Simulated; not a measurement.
All-electron atom: Pu III in [Rn] 5f6. All-electron calculation, Dirac Kohn-Sham, exchange-only PBE, spin-unpolarised, spherical densities, finite nucleus; open shells fill j = l - 1/2 first; Fermi nuclear charge, rms radius 5.8948 fm. Program: a radial shooting solver on a logarithmic mesh with Libxc functionals.

Spin-orbit splittings of the eigenvalues, e(l+1/2) - e(l-1/2), with zeta = 2 splitting/(2l+1) and mean radii in bohr:

| shell | occ. | splitting (eV) | zeta (eV) | <r> j=l-1/2 | <r> j=l+1/2 |
|---|---|---|---|---|---|
| 2p | 6 | 4261 | 2841 | 0.04413 | 0.05463 |
| 3p | 6 | 987.3 | 658.2 | 0.1336 | 0.1525 |
| 3d | 10 | 198.0 | 79.19 | 0.1313 | 0.1369 |
| 4p | 6 | 260.2 | 173.5 | 0.3070 | 0.3440 |
| 4d | 10 | 47.54 | 19.02 | 0.3398 | 0.3508 |
| 4f | 14 | 12.62 | 3.606 | 0.3380 | 0.3433 |
| 5p | 6 | 63.15 | 42.10 | 0.6643 | 0.7440 |
| 5d | 10 | 9.376 | 3.750 | 0.8290 | 0.8573 |
| 5f | 6 | 1.008 | 0.2880 | 1.392 | 1.447 |
| 6p | 6 | 9.830 | 6.553 | 1.596 | 1.850 |

The calculation behind this needed 0.25 s of wall time on one thread (processor not recorded).
